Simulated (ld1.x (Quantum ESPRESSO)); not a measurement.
# Transferability test, TM potential for Pu

* Element: plutonium (Pu)
* Generator: ld1.x (Quantum ESPRESSO) 7.5
* Type: norm-conserving Troullier–Martins (Kleinman–Bylander form)
* Functional: revPBE
* Relativity: scalar-relativistic
* Frozen core: [Xe] 4f14 5d10
* Valence charge: 16
* Reference configuration: 5f6 6s2 6p6 6d0 7s1 7p1
* Partial waves: 6s (bound): rc 1.85 bohr; 6p (bound): rc 1.75 bohr; 5f (bound): rc 1.15 bohr; 6d (bound, empty): rc 2.75 bohr
* Local potential: the d channel
* Core correction: Bessel-smoothed model core inside 0.85 bohr

Occupied shells without a wave of their own: 7p, 7s. They enter only through the test configuration that unscreens the potential, and ld1.x also counts them in the model core charge.

Energies are relative to the spin-unpolarised reference configuration 5f6 6s2 6p6 6d0 7s1 7p1; without spin polarisation the order of configurations can differ from experiment.

ld1.x takes every shell without a wave as core, so the model core holds the 7p, 7s electrons as well and exchange and correlation see them twice. This cancels in the reference configuration, but the file is broken for other ones, and its errors say nothing about a proper core correction.

```tsv
valence configuration	charge	ΔE all-electron (eV)	error AE − PS (meV)
5f6 6s2 6p6 6d0 7s2 7p0	0	-2.958	+560
5f6 6s2 6p6 6d0 7s1 7p0	+1	3.272	-201
5f6 6s2 6p6 6d0 7s0 7p0	+2	14.857	-1588
5f6 6s2 6p6 6d1 7s0 7p0	+1	5.435	-1053
5f5 6s2 6p6 6d0 7s2 7p0	+1	4.174	+1171
5f7 6s2 6p6 6d0 7s0 7p0	+1	5.290	-914
5f6 6s2 6p6 6d0 7s0 7p2	0	3.133	-838
```

Levels in the configuration 5f5 6s2 6p6 6d0 7s2 7p0:

```
level  all-electron (eV)  pseudo (eV)
   5f            -12.709      -11.843
   6s            -59.644      -58.856
   6p            -32.197      -31.536
   7s            -10.142      -11.107
```

The potential misses its own reference levels by up to 0.7 eV.

Time and hardware: the calculation behind this needed 3.1 s on one thread (processor not recorded).
